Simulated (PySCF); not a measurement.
A homologous series of growing length: n-germane amino/formyl. Gas-phase values, no solvent. One relaxed conformer stands for each flexible species; it need not be the lowest. Strings in code marks are SMILES.

Level of theory: PBE0-D4/def2-TZVP // PBE0-D4/def2-SVP in PySCF. 

| n | species | HOMO–LUMO gap (eV) |
|---|---|---|
| 2 | `[CH](=O)[GeH2][GeH2][NH2]` | 5.36 |
| 3 | `[NH2][GeH2][GeH2][GeH2][CH]=O` | 5.29 |
| 4 | `[GeH2]([GeH2][GeH2][GeH2][NH2])[CH]=O` | 5.01 |
| 5 | `[NH2][GeH2][GeH2][GeH2][GeH2][GeH2][CH]=O` | 4.97 |
| 6 | `[GeH2]([GeH2][GeH2][NH2])[GeH2][GeH2][GeH2][CH]=O` | 4.93 |

**Question.** Fit the HOMO–LUMO gap to a + b/n by least squares and give the limit of the infinite chain.

**Answer.** a = 4.71 eV and b = 1.40 eV, with a largest residual of 0.12 eV. The limit a is a rough one, since such series level off at large n.
